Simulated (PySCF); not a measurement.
**Predicted spectroscopic data**

One computed conformer, no relativistic terms, equivalent nuclei averaged, no solvent model. Coordinates at the GFN2-xTB level; NMR shieldings at PBE0/pcSseg-1/GIAO; PySCF 2.14.

Chemical shifts δ = σref − σ; ¹H (31.72 ppm) and ¹³C (186.93 ppm) against TMS, all at this level. Where no couplings were computed, multiplicities follow the n + 1 count of equivalent neighbours, and m marks all less simple cases (inequivalent or close neighbours, rings, F or P nearby). Shifts are as computed. Against solution values, carbons near 30 ppm lie about +3 ppm off and those near 130 ppm about +5 ppm; carbons on Cl a further +6 ppm. Of 1211 compounds with measured shifts, 218 miss one by over three times the rms of a fit or turn the order of signals round; such compounds aren't used in these exercises. Carbons bonded to Cl come out too deshielded. OH and NH positions are gas-phase values without hydrogen bonding to other molecules.

Compound 1 (C7H15NSi). ¹H NMR (500 MHz, computed): δ 4.50 (m, 1H), 4.06 (m, 1H), 2.34 (s, 6H), 1.96 (s, 1H), 1.49 (s, 3H), 0.21 (m, 3H). ¹³C{¹H} NMR (computed): δ 87.5 (C), 81.8 (CH), 45.6 (C), 42.4 (CH3), 26.9 (CH3), -10.2 (CH3). Structure: SMILES C#C[C@@](C)([SiH2]C)N(C)C.

Compound 2 (C5H6ClN3). ¹H NMR (500 MHz, computed): δ 9.05 (s, 2H), 4.21 (s, 2H), 0.81 (br s, 2H). ¹³C{¹H} NMR (computed): δ 171.9 (C), 163.8 (CH), 138.2 (C), 46.3 (CH2). Structure: `NCc1cnc(Cl)nc1`.

Cost: of two timed runs behind this (PBE0/pcSseg-1 NMR shielding; inputs of 15 to 24 atoms), the shorter needed 30 s of wall time and the longer 2.1 min, on one thread of Arm Neoverse N1 (where recorded). Some hosts were shared, so the times are rough.
